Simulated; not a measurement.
The numbers below are computed, except where a source is named.
At29+, 56 electrons, occupied as [Kr] 4d10 4f10.

Level of theory: scalar-relativistic Kohn-Sham, PBE, spin-polarised, spherical densities, finite nucleus; open shells are filled with parallel spins first (spin-orbit coupling, left out, can overturn this in heavy ions); Fermi nuclear charge, rms radius 5.5391 fm (a radial shooting solver on a logarithmic mesh with Libxc functionals).

Energy parts (eV):
part                       energy
total                  -611196.81
kinetic                 699103.70
electron-nucleus      -1479457.25
Hartree                 179379.88
exchange-correlation    -10223.14

Orbitals (lengths in bohr, moments of r in powers of bohr; r(max) is where P^2 peaks; r(90%) holds 90 % of the orbital's charge):
orbital  occ.  eigenvalue (eV)  r(90%)    r(max)
1s down     1        -96779.85  0.0281  0.009302
1s up       1        -96779.84  0.0281  0.009302
2s up       1        -18294.23   0.100   0.05433
2s down     1        -18294.07   0.100   0.05433
2p up       3        -15703.13  0.0961   0.04555
2p down     3        -15703.00  0.0960   0.04555
3s up       1        -5143.050   0.243    0.1532
3s down     1        -5138.444   0.243    0.1531
3p up       3        -4406.799   0.251    0.1540
3p down     3        -4402.040   0.251    0.1539
3d up       5        -3690.730   0.236    0.1255
3d down     5        -3687.084   0.236    0.1254
4s up       1        -1855.434   0.507    0.3398
4s down     1        -1848.504   0.507    0.3399
4p up       3        -1606.914   0.542    0.3580
4p down     3        -1600.375   0.542    0.3581
4d up       5        -1333.110   0.568    0.3594
4d down     5        -1326.652   0.569    0.3596
4f up       7        -1039.830   0.573    0.3110
4f down     3        -1032.606   0.575    0.3116

The highest occupied level is 4f down at -1032.6 eV. The electron density at the nucleus is 3.802e+06 e/bohr^3 (large components only). Summed over all electrons, <r^2> = 5.159 bohr^2, which gives a Langevin (diamagnetic) susceptibility term of -4.09 x 10^-6 cm^3/mol. For comparison, the ionisation energy in NIST's Atomic Spectra Database is 1050 eV (theoretical). In exact Kohn-Sham theory the highest level is minus the ionisation energy, but local and semilocal functionals leave it too shallow, through self-interaction and a potential that decays too fast; potentials with the right tail come closer. Spin moment in Bohr magnetons: 4. The spin density at the nucleus is -42.66 e/bohr^3 (1s 0.13, 2s -8.20, 3s -80.48, 4s 45.88).

Run on one thread of a shared host, so times are rough (Arm Neoverse N1): 0.27 s of CPU time, 0.27 s wall, 14 iterations on 2189 mesh points.
